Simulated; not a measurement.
Computed order of ionisation of flerovium. At each step one electron was removed from each of the four highest sub-shells of the ion before, moves of one valence electron (up to charge 6) and the configuration listed by NIST were tried, and the lowest configuration was kept. Calculated with a radial shooting solver on a logarithmic mesh with Libxc functionals: Dirac Kohn-Sham, BLYP, spin-unpolarised, spherical densities, finite nucleus; Fermi nuclear charge, rms radius of each element as measured or else 0.836 A^(1/3) + 0.57 fm. Sub-shells are occupied by j as written (lower j first in brackets).

Fl28+: lowest configuration found [Hg] 5f(5/2: 6, 7/2: 0); margin to the next tried (eV) 9.965; IE (eV) 787.44
Fl29+: lowest configuration found [Hg] 5f(5/2: 5, 7/2: 0); margin to the next tried (eV) 4.644; IE (eV) 824.99
Fl30+: lowest configuration found [Xe] 4f14 5d10 5f(5/2: 5, 7/2: 0) 6s1; margin to the next tried (eV) 0.871; IE (eV) 854.80
Fl31+: lowest configuration found [Xe] 4f14 5d10 5f(5/2: 5, 7/2: 0); margin to the next tried (eV) 4.344; IE (eV) 892.72
Fl32+: lowest configuration found [Xe] 4f14 5d10 5f(5/2: 4, 7/2: 0); margin to the next tried (eV) 207.65; IE (eV) 932.42
Fl33+: lowest configuration found [Xe] 4f14 5d10 5f(5/2: 3, 7/2: 0); margin to the next tried (eV) 208.38; IE (eV) 972.64
Fl34+: lowest configuration found [Xe] 4f14 5d10 5f(5/2: 2, 7/2: 0); margin to the next tried (eV) 209.06; IE (eV) 1013.4
Fl35+: lowest configuration found [Xe] 4f14 5d10 5f(5/2: 1, 7/2: 0); margin to the next tried (eV) 209.69; IE (eV) 1054.6
Fl36+: lowest configuration found [Xe] 4f14 5d10; margin to the next tried (eV) 210.28; IE (eV) 1307.1
Fl37+: lowest configuration found [Xe] 4f14 5d(3/2: 4, 5/2: 5); margin to the next tried (eV) 43.169; IE (eV) 1350.5
Fl38+: lowest configuration found [Xe] 4f14 5d(3/2: 4, 5/2: 4); margin to the next tried (eV) 43.814; IE (eV) 1394.1
Fl39+: lowest configuration found [Xe] 4f14 5d(3/2: 4, 5/2: 3); margin to the next tried (eV) 44.463; IE (eV) 1438.1

Spin polarisation and multiplet splitting are left out, so open shells lie too high by an amount that depends on their filling.

Cost: 13 timed runs behind this took 0.19 to 0.22 s of wall time each (median 0.22 s), on one thread (processor not recorded).
